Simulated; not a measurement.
All-electron atom: Cm LXIV in [Ar] 3d10 4s2 4p3 (the NIST ground configuration). Method: non-relativistic Kohn-Sham, exchange-only B88, spin-polarised, spherical densities, point nucleus; open shells are filled with parallel spins first (spin-orbit coupling, left out, can overturn this in heavy ions); relativity is left out, which matters for an element this heavy; computed with a radial shooting solver on a logarithmic mesh with Libxc functionals.

Normalised radial functions P(r) = r R(r), r in bohr:

| r | 3d down | 4p down |
|---|---|---|
| 0.0006627 | 0.0000 | 0.0023 |
| 0.0007472 | 0.0000 | 0.0029 |
| 0.0008425 | 0.0000 | 0.0037 |
| 0.0009424 | 0.0000 | 0.0046 |
| 0.001063 | 0.0001 | 0.0058 |
| 0.001198 | 0.0001 | 0.0074 |
| 0.001351 | 0.0001 | 0.0093 |
| 0.001523 | 0.0002 | 0.0117 |
| 0.001717 | 0.0003 | 0.0148 |
| 0.001936 | 0.0004 | 0.0186 |
| 0.002183 | 0.0005 | 0.0233 |
| 0.002461 | 0.0007 | 0.0292 |
| 0.002753 | 0.0010 | 0.0361 |
| 0.003104 | 0.0015 | 0.0451 |
| 0.0035 | 0.0021 | 0.0562 |
| 0.003946 | 0.0029 | 0.0699 |
| 0.004449 | 0.0042 | 0.0867 |
| 0.005016 | 0.0059 | 0.1072 |
| 0.005656 | 0.0082 | 0.1320 |
| 0.006377 | 0.0115 | 0.1620 |
| 0.00719 | 0.0161 | 0.1977 |
| 0.008042 | 0.0219 | 0.2371 |
| 0.009067 | 0.0304 | 0.2863 |
| 0.01022 | 0.0420 | 0.3434 |
| 0.01153 | 0.0579 | 0.4085 |
| 0.013 | 0.0792 | 0.4816 |
| 0.01465 | 0.1079 | 0.5618 |
| 0.01652 | 0.1459 | 0.6474 |
| 0.01863 | 0.1960 | 0.7353 |
| 0.021 | 0.2613 | 0.8212 |
| 0.02349 | 0.3388 | 0.8940 |
| 0.02649 | 0.4434 | 0.9565 |
| 0.02986 | 0.5739 | 0.9930 |
| 0.03367 | 0.7338 | 0.9922 |
| 0.03796 | 0.9252 | 0.9418 |
| 0.0428 | 1.1489 | 0.8304 |
| 0.04826 | 1.4023 | 0.6496 |
| 0.05441 | 1.6793 | 0.3967 |
| 0.06135 | 1.9688 | 0.0780 |
| 0.06862 | 2.2357 | -0.2629 |
| 0.07737 | 2.4982 | -0.6446 |
| 0.08724 | 2.7119 | -0.9990 |
| 0.09836 | 2.8507 | -1.2701 |
| 0.1109 | 2.8913 | -1.3989 |
| 0.125 | 2.8179 | -1.3345 |
| 0.141 | 2.6272 | -1.0489 |
| 0.159 | 2.3309 | -0.5502 |
| 0.1792 | 1.9566 | 0.1085 |
| 0.2005 | 1.5714 | 0.7834 |
| 0.226 | 1.1620 | 1.4549 |
| 0.2548 | 0.7951 | 1.9537 |
| 0.2873 | 0.4987 | 2.1915 |
| 0.324 | 0.2836 | 2.1421 |
| 0.3653 | 0.1444 | 1.8500 |
| 0.4118 | 0.0649 | 1.4150 |
| 0.4643 | 0.0253 | 0.9549 |
| 0.5236 | 0.0084 | 0.5640 |
| 0.5856 | 0.0026 | 0.3028 |
| 0.6603 | 0.0006 | 0.1335 |
| 0.7444 | 0.0001 | 0.0494 |
| 0.8394 | 0.0000 | 0.0150 |
| 0.9464 | 0.0000 | 0.0037 |

3d down: eigenvalue -7706.0 eV, 0 radial nodes, <r> = 0.130 bohr, 90 % of the charge inside 0.199 bohr. 4p down (empty): eigenvalue -4170.4 eV, 2 radial nodes at r = 0.0630, 0.176 bohr, <r> = 0.299 bohr, 90 % of the charge inside 0.424 bohr.

Run time: the calculation behind this took 0.22 s of wall time on one thread (processor not recorded).
